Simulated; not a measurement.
Molecule: ethenylboronic acid, C$_{2}$H$_{5}$BO$_{2}$, net charge 0, singlet state. SMILES: C=CB(O)O

Atoms: C1, C2, B3, O4, O5, H6, H7, H8, H9, H10. Bonds: C1-C2, C1-H6, C1-H7, C2-B3, C2-H8, B3-O4, B3-O5, O4-H9, O5-H10.

Optimised bond lengths (Å) and angles (degrees) at several levels: HF/def2-TZVP with the program; PBE/def2-TZVP with the program; B3LYP-D3(BJ)/def2-TZVP with the program; PBE0/def2-TZVP with the program; wB97X-V/def2-TZVP with the program.

```
coordinate  HF/def2-TZVP  PBE/def2-TZVP  B3LYP-D3(BJ)/def2-TZVP  PBE0/def2-TZVP  wB97X-V/def2-TZVP
----------  ------------  -------------  ----------------------  --------------  -----------------
C1-C2              1.321          1.341                   1.332               ?              1.331
C1-H6              1.078          1.097                   1.087               ?              1.090
C1-H7              1.076          1.093                   1.084               ?              1.087
C2-B3              1.573          1.566                   1.562           1.562              1.569
B3-O4              1.359          1.381                   1.372               ?              1.374
B3-O5              1.352          1.374                   1.365               ?              1.367
O4-H9              0.939          0.970                   0.961               ?              0.960
O5-H10             0.943          0.973                   0.964               ?              0.963
C2-C1-H6           122.6          122.4                   122.4           122.4              122.4
C2-C1-H7           122.4          122.7                   122.7               ?              122.5
```

**Question.** Complete the blanks.

**Answer.** 
- C1-C2, PBE0/def2-TZVP: 1.330
- C1-H6, PBE0/def2-TZVP: 1.089
- C1-H7, PBE0/def2-TZVP: 1.086
- B3-O4, PBE0/def2-TZVP: 1.368
- B3-O5, PBE0/def2-TZVP: 1.362
- O4-H9, PBE0/def2-TZVP: 0.959
- O5-H10, PBE0/def2-TZVP: 0.962
- C2-C1-H7, PBE0/def2-TZVP: 122.6
